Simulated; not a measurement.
C2H8FNSi can be A, `CC(N)[SiH2]F`, or B, `CC[SiH](N)F`.

Isolated molecules relaxed with PBE0-D4/def2-TZVP; ΔE leaves out vibrations. CCSD(T)/CBS is the MP2 limit (def2-TZVPP, def2-QZVPP) plus CCSD(T) − MP2 in def2-TZVPP, frozen cores. Functionals use def2-TZVPP. B3LYP here is the variant with VWN-RPA as its local correlation; programs differ in this. Each species was taken in one conformer, which may not be the lowest.

(1) Which is lower in electronic energy at CCSD(T)/CBS, and by how much? (Estimate.)

(2) Give E(B) − E(A) in kJ/mol with BLYP-D4, CCSD(T)/def2-SVP, ωB97M-V, B3LYP-D4, B3LYP, CCSD(T)/def2-TZVPP, r2SCAN-D4. (An estimate is asked.)

(3) Does the order hold for the free energy at 298.15 K (harmonic terms from PBE0-D4)? (Estimate.)

Largest T1 diagnostic: 0.011.

Answers

(1) The program gave: B, by 157.6 kJ/mol.

(2) The program gave: BLYP-D4 -149.2, CCSD(T)/def2-SVP -137.1, ωB97M-V -158.1, B3LYP-D4 -154.8, B3LYP -156.2, CCSD(T)/def2-TZVPP -155.4, r2SCAN-D4 -157.3. None reverses the order clearly.

(3) The calculation gave: Yes: G(B) − G(A) = -156.2 kJ/mol, for one conformer each.

From BLYP to BHLYP (50 % exact exchange), in def2-TZVPP and without D4, E(B) − E(A) moves by −10.3 kJ/mol. Leaving LDA and LC-ωPBE aside and taking each functional with its dispersion term where it has one, the values, not all of them listed here, spread over 17.2 kJ/mol, from BHLYP-D4 to revPBE-D4.

Wall-clock times of runs on species here (13 atoms): BLYP-D4/def2-TZVPP single point (2 runs), 1.6 to 2.1 s each; BHLYP-D4/def2-TZVPP single point (2 runs), 2.5 to 3.4 s each; B97M-V/def2-TZVPP single point (2 runs), 6 to 10 s each; CCSD(T)/def2-TZVPP single point (2 runs), 2.1 to 4.3 min each. They ran on 4 threads of Arm Neoverse V2 or Intel Xeon Platinum 8488C. The hosts were shared with other jobs. The program was a development build.
